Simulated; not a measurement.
Molecule: trihydroxysilane, sum formula H4SiO3, charge 0, multiplicity 1. SMILES: [SiH](O)(O)O

Atoms: O1, Si2, O3, O4, H5, H6, H7, H8. Bonds: O1-Si2, O1-H5, Si2-O3, Si2-O4, Si2-H6, O3-H7, O4-H8.

Optimised bond lengths (Å) and angles (degrees) at several levels: r2SCAN/def2-TZVP with the program; wB97X-V/def2-TZVP with the program; MP2/def2-TZVP with the program.

```tsv
coordinate	r2SCAN/def2-TZVP	wB97X-V/def2-TZVP	MP2/def2-TZVP
O1-Si2	1.632	1.634	1.636
O1-H5	0.962	0.960	0.963
Si2-O3	1.643	1.645	1.647
Si2-O4	1.635	1.637	1.639
Si2-H6	1.474	1.474	1.468
O3-H7	0.961	0.959	0.962
Si2-O1-H5	117.3	117.7	117.0
O1-Si2-O3	114.6	114.2	114.6
```
